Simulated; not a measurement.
Results of a calculation; reference values are marked as such.
Removal energies from the darmstadtium ion Ds13+, [Hg] 5f14 6p3, by Delta-SCF beside the eigenvalue of the level emptied. Code: a radial shooting solver on a logarithmic mesh with Libxc functionals. Model: scalar-relativistic Kohn-Sham, LDA (Slater exchange, Perdew-Wang correlation), spin-polarised, spherical densities, finite nucleus; Fermi nuclear charge, rms radius of each element as measured or else 0.836 A^(1/3) + 0.57 fm. Open shells are filled with parallel spins first.

| removed from | final configuration | Delta-SCF (eV) | -eigenvalue (eV) |
|---|---|---|---|
| 6p | [Hg] 5f14 6p2 | 263.79 | 254.13 |
| 5f | [Hg] 5f13 6p3 | 281.92 | 268.18 |
| 6s | [Xe] 4f14 5d10 5f14 6s1 6p3 | 336.26 | 325.25 |
| 5d | [Xe] 4f14 5d9 5f14 6s2 6p3 | 472.63 | 457.92 |

Run times: 5 timed runs behind this took 0.41 to 0.43 s of wall time each (median 0.42 s), on one thread (processor not recorded).
